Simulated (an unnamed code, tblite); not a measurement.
Forces on TaCl2Me3 (C₃H₉Cl₂Ta) at its PBE0-D4/def2-SVP geometry. The state is a singlet with charge 0.

In the def2 sets Ta takes a core potential; there is no spin–orbit coupling. The xTB rows come from tblite.

GFN1-xTB (tblite), largest force 1.04 eV/Å:

```xyz
15
positions Å, forces eV/Å
Ta   -0.007   -0.006   -0.006   -0.006   -0.006   -0.003
Cl   -1.536   -1.310   -1.201    0.682    0.581    0.533
Cl    1.521    1.296    1.192   -0.677   -0.577   -0.532
C     1.154    0.286   -1.786    0.437    0.334   -0.871
H     0.797    1.232   -2.237    0.157   -0.357    0.129
H     1.010   -0.521   -2.521    0.132    0.257    0.251
H     2.228    0.396   -1.569   -0.349   -0.113   -0.120
C     0.415   -1.662    1.291    0.384   -0.822    0.488
H     0.642   -1.336    2.318   -0.153   -0.152   -0.320
H     1.318   -2.156    0.882   -0.341    0.144    0.177
H    -0.401   -2.400    1.313    0.273    0.258    0.075
C    -1.571    1.374    0.493   -0.782    0.525    0.420
H    -2.018    1.009    1.437    0.135    0.169   -0.349
H    -2.362    1.404   -0.272    0.288    0.073    0.247
H    -1.191    2.393    0.666   -0.180   -0.315   -0.125
```

GFN2-xTB (tblite), largest force 1.16 eV/Å:

```
Ta -0.015 -0.016 -0.012
Cl 0.400 0.340 0.313
Cl -0.394 -0.335 -0.309
C 0.552 0.279 -0.980
H 0.292 -0.317 -0.073
H 0.196 0.317 0.095
H -0.272 -0.037 -0.273
C 0.341 -0.920 0.616
H -0.067 -0.299 -0.236
H -0.285 -0.041 0.328
H 0.338 0.110 0.149
C -0.870 0.662 0.384
H -0.046 0.324 -0.289
H 0.142 0.155 0.326
H -0.311 -0.224 -0.039
```

PBE-D4/def2-TZVP (unnamed code), largest force 0.24 eV/Å:

```
Ta -0.008 -0.006 -0.004
Cl -0.020 -0.015 -0.015
Cl 0.025 0.019 0.017
C 0.138 0.017 -0.199
H 0.028 -0.028 -0.005
H 0.014 0.050 0.030
H -0.053 -0.002 -0.025
C 0.032 -0.187 0.151
H -0.007 -0.029 -0.048
H -0.025 -0.001 0.032
H 0.052 0.031 0.006
C -0.171 0.167 0.044
H -0.005 0.028 -0.028
H 0.034 0.004 0.049
H -0.035 -0.048 -0.006
```

Wall-clock, with 15 atoms in the input: PBE-D4/def2-TZVP single point in the unnamed code, 4.7 s on 4 threads, on Arm Neoverse V1. Time covers all that its run computed. The hosts were shared, and the unnamed code was a development build.
